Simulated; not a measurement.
Ideal-gas functions of CH₄BFO, SMILES `OCBF` at 600 K and 1 bar, from a frequency run at PBE0-D4/def2-TZVP.

Molar mass 61.85 g/mol, point group Cs (symmetry number 1), electronic degeneracy 1, moments of inertia 28.326, 94.737, 119.983 u Å². Harmonic wavenumbers (cm⁻¹, unscaled): 151, 196, 309, 584, 612, 813, 979, 1111, 1130, 1208, 1237, 1362, 1421, 1481, 2598, 2952, 2972, 3873.

Use S(trans) = R[1.5 ln M + 2.5 ln T − 1.1517]; rotational temperatures θ = 24.2544 K / I; S(rot) = R[ln(√π/σ · √(T³/θAθBθC)) + 1.5]; for each mode x = 1.438777 ν̃/T, S = R[x/(eˣ − 1) − ln(1 − e⁻ˣ)] and H = RT x/(eˣ − 1); 1 cm⁻¹ = 0.0119627 kJ/mol; R = 8.31446 J/(mol·K).

Question: By hand: the entropy, in J/(mol·K).

Answer: Translation 174.8. Rotation: θ = 0.8563, 0.256, 0.2021 K, giving 110.0. Vibration, mode by mode: 16.81, 14.67, 10.99, 6.16, 5.83, 3.97, 2.90, 2.26, 2.18, 1.88, 1.78, 1.40, 1.25, 1.11, 0.12, 0.06, 0.05, 0.01, in all 73.4. Electronic 0.0. Sum 358.2 J/(mol·K).

Question: By hand: H − E and G − E in kJ/mol, counted from the electronic energy.

Answer: Zero-point energy ½ × 24989 × 0.0119627 = 149.5; thermal vibration 24.2; translation, rotation and pV give 4 RT = 20.0. H − E = 193.7 kJ/mol, and G − E = 193.7 − 600 × 358.2/1000 = -21.2 kJ/mol.

Vibration gives 20 % of the entropy. The sum counts one conformer and one mirror image; others add a mixing term.

Wall times of runs on this molecule (8 atoms): PBE0-D4/def2-TZVP relaxation, 12 s; PBE0-D4/def2-TZVP vibrational analysis, 38 s. They ran on 4 threads (processor not recorded). The program was a development build.
